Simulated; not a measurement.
Reactions of C₃H₇OSb, SMILES `CC1O[CH]1[SbH2]`.

Calculated with an electronic-structure code (gas phase, PBE0-D4/def2-TZVP geometries, no zero-point term in ΔE). CCSD(T)/CBS adds triple-zeta CCSD(T) − MP2 to the extrapolated MP2 energy (def2 sets, frozen cores). This one scheme is used for every species. def2 core potentials past Kr. For Sb outer-core shells are correlated without core-valence functions, which leaves a few kJ/mol of doubt a bond. Each species was taken in one conformer, which may not be the lowest.

Q: Order these by ΔE at CCSD(T)/CBS, lowest first. (Best estimate.)
A. `C[C@H]1O[C@@H]1[SbH2]` + H₂O → `[OH][SbH2]` + `CC1CO1`
B. `C[C@H]1O[C@@H]1[SbH2]` + `CC(=N)O` → `C/C(O)=[N]\[SbH2]` + `CC1CO1`
C. `C[C@H]1O[C@@H]1[SbH2]` + HCl → `[Cl][SbH2]` + `CC1CO1`
D. `C[C@H]1O[C@@H]1[SbH2]` + `C=NCO` → `C=NC[O][SbH2]` + `CC1CO1`

A: C (-85.7 kJ/mol), D (-29.7 kJ/mol), A (-16.7 kJ/mol), B (-8.1 kJ/mol).

Largest T1 diagnostic: 0.015, for `C/C(O)=[N]\[SbH2]`.

Wall-clock times of runs on species here: PBE0-D4/def2-TZVP vibrational analysis (8 runs), 0.8 s to 7.9 min each. They ran on 2 to 4 threads of Arm Neoverse V1 (where recorded). Some shared hosts; development build.
